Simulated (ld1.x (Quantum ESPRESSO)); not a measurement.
**Logarithmic derivatives: potassium, TM**

ld1.x (Quantum ESPRESSO) 7.5 input, shortened:

```
&input
   title='K', zed=19., rel=1, dft='BLYP', iswitch=3,
   config='[Ar] 3d-2 4s1 4p0'
 /
 &inputp
   pseudotype=2, tm=.true., lloc=2,
   nlcc=.true., new_core_ps=.true., rcore=2.45
 /
3
4S  1  0   1.00   0.00  3.50  3.50  0.0
4P  2  1   0.00   0.00  4.10  4.10  0.0
3D  3  2  -2.00   0.20  4.45  4.45  0.0
 &test
   configts(1)='4s1 4p0'
 /
```

The phase is arctan(r·u′/u) with u = r·R(r), unwrapped; energies in Ry, scanned from -2 to 5 Ry. A pole is an energy at which the radial function vanishes at the test radius. The pseudo phase is shifted by a multiple of π to meet the all-electron one at the reference energy, and phase errors are pseudo minus all-electron; the curves can meet again beyond the range given. Levels narrower than the energy grid can be missing from the lists of poles. Where the grid stepped over a known ghost or core level, its pole and its step of π were put in at the level’s energy.

| channel | radius (bohr) | reference energy (Ry) | poles, all-electron | poles, pseudo | unbroken range about the reference energy with phases within 0.05 rad | phase error 1 Ry above the reference energy (rad) |
| --- | --- | --- | --- | --- | --- | --- |
| s | 4.83 | -0.17 | 0.26, 2.49 | -0.24, 0.28, 3.23 | -0.2 to 0.7 | +0.086 |
| p | 4.83 | -0.05 | -1.36, 0.65, 2.95 | 0.64, 1.45, 3.56 | -1.3 to 1.1 | -0.012 |
| d | 4.83 | 0.20 | 0.25, 1.45, 3.70 | 0.26, 2.00, 4.81 | 0.1 to 0.4 | +0.234 |

Note: ghost state, extra bound levels that the all-electron valence spectrum of the same l lacks: s at -3.2 eV. A true bound ghost makes a file unfit for plane-wave use.

Phases in the d channel:

```json
{"E (Ry)": "-2.00", "all-electron": "1.426", "pseudo": "1.426"}
{"E (Ry)": "-1.52", "all-electron": "1.405", "pseudo": "1.406"}
{"E (Ry)": "-1.04", "all-electron": "1.371", "pseudo": "1.373"}
{"E (Ry)": "-0.56", "all-electron": "1.303", "pseudo": "1.309"}
{"E (Ry)": "-0.08", "all-electron": "0.972", "pseudo": "1.016"}
{"E (Ry)": "0.40", "all-electron": "-1.813", "pseudo": "-1.768"}
{"E (Ry)": "0.88", "all-electron": "-4.271", "pseudo": "-3.206"}
{"E (Ry)": "1.36", "all-electron": "-4.685", "pseudo": "-4.518"}
{"E (Ry)": "1.84", "all-electron": "-4.832", "pseudo": "-4.680"}
{"E (Ry)": "2.32", "all-electron": "-5.361", "pseudo": "-4.768"}
{"E (Ry)": "2.80", "all-electron": "-7.619", "pseudo": "-4.891"}
{"E (Ry)": "3.28", "all-electron": "-7.793", "pseudo": "-5.962"}
{"E (Ry)": "3.76", "all-electron": "-7.862", "pseudo": "-7.660"}
{"E (Ry)": "4.24", "all-electron": "-7.923", "pseudo": "-7.790"}
{"E (Ry)": "4.72", "all-electron": "-8.044", "pseudo": "-7.846"}
```

Time and hardware: the run behind this needed 0.48 s on one thread (processor not recorded).
